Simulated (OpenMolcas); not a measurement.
## Pa3+ in a point-charge field

Pa3+ among 8 point charges of -2 e arranged as a hexagonal bipyramid (D6h), 2.91 Å from the ion, with the axial distance 3.434 Å.
```
   2.9100    0.0000    0.0000  -2.00
   1.4550    2.5201    0.0000  -2.00
  -1.4550    2.5201    0.0000  -2.00
  -2.9100    0.0000    0.0000  -2.00
  -1.4550   -2.5201    0.0000  -2.00
   1.4550   -2.5201    0.0000  -2.00
   0.0000    0.0000    3.4338  -2.00
   0.0000    0.0000   -3.4338  -2.00
```

| Quantity | Value |
| --- | --- |
| Program | OpenMolcas |
| Method | CASSCF |
| Basis | ANO-RCC-VDZP [8s7p5d3f1g] |
| Scalar Hamiltonian | DKH2, point nucleus |
| Active space | 2 electrons in 7 orbitals (5f) |
| State averaging | 2S+1 = 3 even, 21 roots; 2S+1 = 1 even, 27 roots kept (CI in the orbitals of an earlier block) |
| Spin-orbit coupling | state interaction with AMFI integrals over the reference wave functions |

The lowest spin-free states, above the lowest:

| State | Degeneracy | E (cm-1) | Free-ion L (%) |
| --- | --- | --- | --- |
| 2S+1 = 3 | 1 | 0.0 | H (93) |
| 2S+1 = 3 | 2 | 350.3 | H (93) |
| 2S+1 = 3 | 2 | 1212 | H (91) |
| 2S+1 = 3 | 1 | 2121 | H (84) |
| 2S+1 = 3 | 1 | 2254 | H (80) |
| 2S+1 = 3 | 2 | 4244 | H (99) |
| 2S+1 = 3 | 2 | 5152 | H (99) |
| 2S+1 = 1 | 1 | 5879 | G (96) |
| 2S+1 = 1 | 2 | 5913 | G (94) |
| 2S+1 = 3 | 1 | 6449 | F (88) |
| 2S+1 = 1 | 2 | 6492 | G (92) |
| 2S+1 = 3 | 1 | 6876 | F (84) |
| 2S+1 = 3 | 2 | 7206 | F (89) |
| 2S+1 = 3 | 1 | 7320 | F (80) |
| 2S+1 = 1 | 1 | 7760 | G (96) |
| 2S+1 = 3 | 2 | 7832 | F (90) |
| 2S+1 = 1 | 1 | 8141 | G (95) |
| 2S+1 = 1 | 2 | 8365 | G (97) |
| 2S+1 = 1 | 2 | 16633 | D (80) |
| 2S+1 = 1 | 1 | 16660 | I (81) |

The lowest levels with spin-orbit coupling:

```
E (cm-1)  Degeneracy      2S+1     J  |mJ| (%)                g
     0.0           1         3  3.91   0 (100)                 
   324.7           2         3  3.91   1 (100)   0.00 0.00 1.90
    1237           2         3  3.90   2 (100)   0.00 0.00 3.64
    2818           1         3  4.03   3 (100)                 
    2944           1         3  4.01   3 (100)                 
    4230           2  3 (89 %)  4.02   4 (100)   0.00 0.00 6.89
    4901           1         3  4.87   0 (100)                 
    5126           2         3  4.85   1 (100)   0.00 0.00 2.01
    5620           2         3  4.63   2 (100)   0.00 0.00 3.95
    6935           1         3  4.86   3 (100)                 
    7092           1         3  4.82   3 (100)                 
    7847           1         3  2.15   0 (100)                 
    7984           2         3  3.16    2 (84)   0.00 0.00 1.11
    8203           2         3  2.50    1 (98)   0.00 0.00 1.65
    8306           2         3  4.66    4 (84)   0.00 0.00 6.59
    8529           1  3 (81 %)  5.20   0 (100)                 
    8751           2  3 (80 %)  5.06    1 (99)   0.00 0.00 2.01
    9271           2  3 (79 %)  5.03   2 (100)   0.00 0.00 4.22
    9623           2         3  4.96    5 (97)  0.00 0.00 10.06
    9680           1  3 (83 %)  4.71   3 (100)
```

Powder χT (cm3 K/mol): 0.0128 at 2 K, 0.0639 at 10 K, 0.32 at 50 K, 0.626 at 100 K, 1.02 at 200 K, 1.19 at 300 K. The effective moment at 300 K is 2.828 √(χT) = 3.09 μB.

Hund's rules give f2 the level 3H4 with g = 0.800, so an isolated free-ion multiplet has χT = g² J(J+1) / 8 = 1.600 cm3 K/mol. The computed 1.193 at 300 K differs by -25 %, through the field's splitting, the mixing of terms and any other multiplet in reach.

Stevens parameters of the J = 4 multiplet, which is 4230 cm-1 wide (cm-1, z along the main axis): B20 = 8.887e+01, B40 = -1.995e-01, B60 = -3.613e-03, B66 = 2.126e-02.

This is an electrostatic model: the charges have no orbitals. An unlabelled pair can be two single states that coincide in this model. The first state left out of the spin-orbit step lies near 47000 cm-1 above the lowest spin-free state of the reference (among the parities and spins computed), and the lists stop at four fifths of that energy or lower. No measured value stands beside these numbers.

A state without a sure symmetry label is named by its multiplicity alone. With an even number of electrons the g values are those of a degenerate or nearly degenerate non-Kramers pair.

Time and hardware: the OpenMolcas run behind this took 8 s of wall time on one thread (processor not recorded). The command was `OMP_NUM_THREADS=1 MOLCAS_MEM=2252 MOLCAS_PROJECT=a pymolcas a.inp > a.log`.
